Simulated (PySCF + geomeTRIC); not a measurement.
Species: C$_{2}$H$_{4}$O$_{2}$S, SMILES `CS(=O)C=O` (charge 0, multiplicity 1).

**Question.** Give a relaxed geometry from TPSSh-D3(BJ)/def2-TZVP in PySCF + geomeTRIC.

**Answer.** One answer among several that fit: the end point of this relaxation (other conformers can exist; outside a Z-matrix the atoms follow the SMILES, hydrogens last).
Cartesian coordinates (Å) in one orientation:
```xyz
9

C      1.069    -0.230    -0.554
S      0.277     0.512     0.911
O      0.109     1.975     0.693
C     -1.389    -0.249     0.528
O     -1.592    -1.419     0.405
H      0.924    -1.310    -0.502
H      0.619     0.193    -1.452
H      2.127     0.021    -0.501
H     -2.158     0.550     0.480
```
